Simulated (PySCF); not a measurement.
B(F)(Cl)2(NH3) (BCl2FH3N), SMILES ClB(F)Cl.N (of its parts, which are bonded in the computed structure), neutral, multiplicity 1. Atoms are numbered in the order given.

```xyz
8

B      0.2177     0.2330     0.0000
F      1.4152     0.8817     0.0000
Cl    -0.1160    -0.7093     1.5518
Cl    -0.1160    -0.7093    -1.5518
N     -0.9149     1.4258     0.0000
H     -1.8530     1.0174     0.0000
H     -0.8124     2.0090     0.8365
H     -0.8124     2.0090    -0.8365
```
Charge 0, spin multiplicity 1.

Geometry: B3LYP-D3(BJ)/def2-SVP. The structure was generated by enumeration; whether it is a known compound was not checked.

All values below come from PBE/def2-TZVP run with PySCF.

Symmetry labels are those of the subgroup Cs that the program uses (full group Cs).

Computed valence orbital energies around the gap with their symmetry:
```tsv
orbital	symmetry	energy (eV)
HOMO−7	A"	-10.70
HOMO−6	A'	-10.67
HOMO−5	A'	-8.98
HOMO−4	A"	-8.39
HOMO−3	A'	-7.52
HOMO−2	A'	-7.36
HOMO−1	A"	-7.11
HOMO	A"	-6.73
LUMO	A'	-1.13
LUMO+1	A"	0.49
LUMO+2	A'	0.59
LUMO+3	A'	1.33
```
